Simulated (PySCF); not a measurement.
Substituent chemical shifts

Parent skeleton `[CH2:1]=[C:2]([SiH3:3])[CH:4]([CH3:5])[CH3:6]`; one hydrogen on atom 1 is replaced by X. Hydrogens on one atom are averaged.

PySCF 2.14 calculation with shielding tensors at PBE0/pcSseg-1 (GIAO) and coordinates at the GFN2-xTB level; in vacuum, rapidly exchanging positions averaged, non-relativistic Hamiltonian, one computed conformer.

Chemical shifts δ = σref − σ; TMS for ¹³C and ²⁹Si and ¹H, all at this level.

Parent (X = H): C1 134.3, C2 158.4, Si3 -87.5, C4 45.8, C5 24.2, C6 24.2, H(C1) 5.93, H(Si3) 4.15, H(C4) 2.40 ppm. Effects are Δδ = δ(X) − δ(H), positive for deshielding.

Known members:
| X | C1 | C2 | Si3 | C4 | C5 | C6 | H(C1) | H(Si3) | H(C4) |
| --- | --- | --- | --- | --- | --- | --- | --- | --- | --- |
| OSiH3 | +18.3 | -29.5 | -5.5 | -9.8 | +1.4 | +1.4 | +0.98 | -0.02 | -0.15 |

Four more derivatives gave (Δδ, ppm):
```csv
compound,C1,C2,Si3,C4,C5,C6,H(C1),H(Si3),H(C4)
1,+8.8,+7.4,-19.4,-2.3,-1.1,-1.8,+0.53,+0.51,+0.47
2,+25.6,-37.3,-5.3,-9.2,+1.8,+1.8,+0.88,-0.04,-0.19
3,-5.8,+5.3,+6.5,-8.9,+0.9,+0.9,+0.56,+0.12,-0.09
4,+15.9,-12.6,+16.6,-3.1,+0.8,+0.8,+1.05,+0.30,+0.09
```

Q: Their substituents are OC2H5, SOCH3, isopropenyl, propynyl. Which is which?

A: 1: X = SOCH3 (CC(C)/C([SiH3])=C/[S@](C)=O); 2: X = OC2H5 (CCO/C=C(\[SiH3])C(C)C); 3: X = propynyl (CC#C/C=C(\[SiH3])C(C)C); 4: X = isopropenyl (C=C(C)/C=C(\[SiH3])C(C)C).

Time and hardware: 6 timed runs behind this (PBE0/pcSseg-1 NMR shielding; inputs of 18 to 25 atoms) took 54 s to 2.4 min of wall time each (median 2 min), on one thread of Arm Neoverse N1 or Intel Xeon at 2.7 GHz. The hosts were shared with other jobs, which can slow a run.
